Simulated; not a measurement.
A set of 12 reactions (atomization), with CCSD(T)/CBS values in kJ/mol:

| reaction | ΔE |
| --- | --- |
| `O[SiH]1BN1` → B• + 4 H• + N• + O• + Si• | 2936.1 |
| `[BH2][AlH][CH3]` → Al• + B• + C• + 6 H• | 2844.8 |
| `[OH][AlH][OH]` → Al• + 3 H• + 2 O• | 2179.7 |
| `CB[CH2][SbH][GaH][OH]` → B• + 2 C• + Ga• + 9 H• + O• + Sb• | 5141.2 |
| `N[Si](O)F`• → F• + 3 H• + N• + O• + Si• | 2630.1 |
| `O[C]1([SiH3])[AlH][Te]1` → Al• + C• + 5 H• + O• + Si• + Te• | 3092.5 |
| `C1C[AsH]N1` → As• + 2 C• + 6 H• + N• | 3494.9 |
| `CCCI` → 3 C• + 7 H• + I• | 4042.8 |
| `CO[SiH](Br)O[SiH3]` → Br• + C• + 7 H• + 2 O• + 2 Si• | 4747.3 |
| `[NH2][Sn]([NH2])([NH2])[Cl]` → Cl• + 6 H• + 3 N• + Sn• | 3505.4 |
| `N#[C][Sn]([F])([F])[F]` → C• + 3 F• + N• + Sn• | 2428.0 |
| `O[SiH2]F` → F• + 3 H• + O• + Si• | 2214.5 |

Computed with an electronic-structure code on PBE0-D4/def2-TZVP structures; ΔE is electronic, products minus reactants. CCSD(T)/CBS is the MP2 limit (def2-TZVPP, def2-QZVPP) plus CCSD(T) − MP2 in def2-TZVPP, frozen cores. Small cases extrapolate CCSD(T) itself. DFT in def2-TZVPP. B3LYP here is the variant with VWN-RPA as its local correlation; programs differ in this. Open shells (•) are unrestricted, without spin–orbit coupling. Spin–orbit coupling would lower the free atoms: a little for Al, B, C, Cl, F, O, Si; clearly for Br, Ga; strongly for I, Sn, Te. Elements past krypton have def2 core potentials. For As, Br, Ga, I, Sb, Sn, Te outer-core shells are correlated without core-valence functions, so the limit isn't a true one: a few kJ/mol of doubt a bond, and 10 to 20 or more in all where bonds break to atoms. Scalar relativity is left out up to krypton. One conformer a species, not always the lowest. Close contacts that the SMILES don't draw, and that count in the energies: H···Ga 2.02 Å in `CB[CH2][SbH][GaH][OH]`.

(1) Give the mean, mean absolute and largest difference (level minus CCSD(T)/CBS, kJ/mol) for: PBE-D4, r2SCAN-D4, B3LYP-D4, ωB97X-V, ωB97M-V, B2PLYP, PBE0, B3LYP, MP2/def2-TZVPP, SCS-MP2/def2-TZVPP, CCSD(T)/def2-TZVPP, HF/CBS(def2), MP2/CBS(def2), CCSD/CBS(def2). (Best estimate.)

The largest T1 diagnostic in the set is 0.018, for Al• (customary mark 0.045).

CCSD(T)/CBS is a level of theory with its own doubt, and the functionals carry their triple-zeta basis error, so these figures describe this set and don't rank the functionals.

Results:

(1) Computed: 
| level | mean | mean absolute | largest |
| --- | --- | --- | --- |
| PBE-D4 | 39.0 | 47.4 | 103.0 |
| r2SCAN-D4 | -11.1 | 17.8 | -59.8 |
| B3LYP-D4 | -20.3 | 26.9 | -59.1 |
| ωB97X-V | -2.0 | 14.1 | 34.9 |
| ωB97M-V | -10.0 | 18.7 | -37.3 |
| B2PLYP | -52.0 | 52.0 | -86.3 |
| PBE0 | -47.9 | 49.1 | -103.9 |
| B3LYP | -53.0 | 53.0 | -99.6 |
| MP2/def2-TZVPP | -41.2 | 46.1 | -106.9 |
| SCS-MP2/def2-TZVPP | -56.3 | 56.3 | -98.5 |
| CCSD(T)/def2-TZVPP | -101.1 | 101.1 | -147.3 |
| HF/CBS(def2) | -963.1 | 963.1 | -1437.6 |
| MP2/CBS(def2) | 60.0 | 60.0 | 139.1 |
| CCSD/CBS(def2) | -55.0 | 55.0 | -82.6 |

Wall times of runs on species here (6 to 15 atoms): PBE-D4/def2-TZVPP single point (12 runs), 0.45 to 9.5 s each on 2 to 8 threads, plus one NVIDIA H100 GPU for 2 of the runs; B3LYP-D4/def2-TZVPP single point (12 runs), 0.6 to 18 s each on 2 to 8 threads, plus one NVIDIA H100 GPU for 2 of the runs; B97M-V/def2-TZVPP single point (9 runs), 1.1 to 12 s each on 2 to 8 threads, plus one NVIDIA H100 GPU for one of the runs; MP2/def2-QZVPP single point (10 runs), 7.5 to 39 s each on 2 to 8 threads, plus one NVIDIA H100 GPU for 2 of the runs; PBE0-D4/def2-TZVP relaxation (12 runs), 2.6 s to 2 min each on 2 to 8 threads, plus one NVIDIA H100 GPU for 2 of the runs; PBE0-D4/def2-TZVP vibrational analysis (8 runs), 11 s to 2.4 min each on 2 to 8 threads. They ran on various AMD EPYC, Arm Neoverse and Intel Xeon processors (where recorded). Some hosts and some GPUs were shared with other jobs. The program was a development build.
